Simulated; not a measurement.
No+, configuration [Rn] 5f14 7s1 (the NIST ground configuration). Calculated with a radial shooting solver on a logarithmic mesh with Libxc functionals: Dirac Kohn-Sham, BLYP, spin-unpolarised, spherical densities, finite nucleus; Fermi nuclear charge, rms radius 5.9 fm (estimated from 0.836 A^(1/3) + 0.57 fm).

Normalised radial functions P(r) = r R(r) (large component), r in bohr:

r,7p1/2
0.001814,0.0089
0.002129,0.0103
0.002498,0.0119
0.002955,0.0138
0.003468,0.0159
0.004069,0.0184
0.004814,0.0215
0.005649,0.0248
0.006629,0.0285
0.007842,0.0328
0.009203,0.0372
0.0108,0.0417
0.01277,0.0463
0.01499,0.0499
0.01759,0.0522
0.02081,0.0523
0.02442,0.0491
0.02866,0.0419
0.0339,0.0289
0.03978,0.0114
0.04669,-0.0104
0.05523,-0.0352
0.06481,-0.0566
0.07606,-0.0700
0.08997,-0.0691
0.1056,-0.0500
0.1239,-0.0133
0.1466,0.0359
0.172,0.0784
0.2018,0.0990
0.2388,0.0823
0.2802,0.0285
0.3288,-0.0467
0.389,-0.1168
0.4565,-0.1422
0.5357,-0.1086
0.6336,-0.0162
0.7436,0.0955
0.8726,0.1902
1.032,0.2351
1.211,0.2099
1.422,0.1217
1.682,-0.0195
1.973,-0.1750
2.316,-0.3252
2.739,-0.4526
3.215,-0.5269
3.772,-0.5450
4.463,-0.5038
5.237,-0.4190
6.146,-0.3105
7.27,-0.1977
8.531,-0.1115
10.01,-0.0537
11.84,-0.0205
13.9,-0.0066

7p1/2 (empty): eigenvalue -6.163 eV, 5 radial nodes at r = 0.0434, 0.130, 0.298, 0.649, 1.65 bohr, <r> = 4.29 bohr, 90 % of the charge inside 6.30 bohr.

The run behind this took 0.29 s of wall time on one thread (processor not recorded).
